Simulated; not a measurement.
Relaxation of CH8ClInSi2 (13 atoms, charge 0, multiplicity 1), to a largest force component of 0.015 eV/Å in at most 40 steps.

Computed with an electronic-structure code, RKS BLYP-D4/def2-SVP.

```xyz
13
Properties=species:S:1:pos:R:3
C -1.514 0.760 1.388
Si -0.224 0.905 0.084
Si 0.775 -1.067 -0.083
Cl -0.521 -2.526 -0.581
In 2.601 -0.877 -1.837
H -1.114 0.556 2.355
H -2.048 1.788 1.460
H -2.259 0.044 1.078
H 0.758 1.956 0.512
H -0.814 1.253 -1.191
H 1.403 -1.401 1.250
H 3.626 -1.309 -0.034
H 2.277 -0.932 -1.430
```

Problem. Where does it end, and by what steps?

Solution. The run ended unconverged. After 39 steps the energy has fallen by 111.545 eV; H12 moved furthest, 1.55 Å. The start is strongly strained (largest force component 479 eV/Å), so its close contacts needn't be bonds. Parted: Si3–In5 (2.54 → 3.27 Å), In5–H13 (0.52 → 2.51 Å). Joined: Si3–H13 (2.02 → 1.53 Å).

| step | energy less start (eV) | largest force component (eV/Å) | accepted |
| --- | --- | --- | --- |
| 0 | 0.0000 | 478.982 | yes |
| 2 | -98.6785 | 35.462 | yes |
| 4 | -109.1683 | 6.124 | yes |
| 6 | -110.8919 | 1.142 | yes |
| 8 | -111.2187 | 0.856 | yes |
| 10 | -111.3080 | 0.108 | yes |
| 12 | -111.3651 | 0.203 | yes |
| 14 | -111.4242 | 0.167 | yes |
| 16 | -111.4323 | 0.239 | no |
| 18 | -111.4518 | 0.051 | yes |
| 20 | -111.4538 | 0.042 | yes |
| 22 | -111.4567 | 0.069 | yes |
| 24 | -111.4594 | 0.237 | yes |
| 26 | -111.4774 | 0.091 | yes |
| 28 | -111.4866 | 0.174 | yes |
| 30 | -111.4991 | 0.071 | yes |
| 32 | -111.5080 | 0.163 | yes |
| 34 | -111.5233 | 0.201 | yes |
| 36 | -111.5221 | 0.338 | no |
| 38 | -111.5446 | 0.073 | yes |
| 39 | -111.5453 | 0.076 | yes |

```xyz
13
Properties=species:S:1:pos:R:3
C -1.574 0.864 0.972
Si 0.247 0.770 0.443
Si 1.010 -1.432 0.187
Cl -0.714 -2.648 0.690
In 2.395 0.061 -2.372
H -1.688 0.392 1.968
H -1.937 1.910 1.028
H -2.207 0.296 0.263
H 1.140 1.541 1.371
H 0.414 1.406 -0.933
H 2.087 -1.980 1.064
H 2.610 -0.202 -0.428
H 1.160 -1.828 -1.282
```

Time of the run: 2.1 min on 2 threads of Intel(R) Xeon(R) Platinum 8488C (Sapphire Rapids), on a shared host, peak memory 0.22 GiB.
